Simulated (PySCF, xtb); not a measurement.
Si(F)(H)2(NHMe) (CH₆FNSi), SMILES CN[SiH2]F. Other conformers were not sampled.

Harmonic wavenumbers (cm⁻¹) from GFN2-xTB (xtb) at its own minimum, in rising order: 65, 109, 219, 293, 423, 545, 628, 732, 739, 761, 859, 1069, 1107, 1173, 1374, 1424, 1488, 1502, 2348, 2367, 2916, 2965, 3031, 3462.

### Question
What does PBE0-D3(BJ)/def2-SVP (PySCF) give at its own minimum? (An estimate is asked for; the answer gives what the named calculation found.)

### Answer
102, 144, 252, 322, 465, 654, 777, 818, 873, 925, 970, 1102, 1143, 1186, 1412, 1451, 1464, 1501, 2270, 2278, 3022, 3097, 3138, 3639. Paired by order, the mean absolute difference is 75 cm⁻¹ and the zero-point energies are 45.2 and 47.2 kcal/mol.
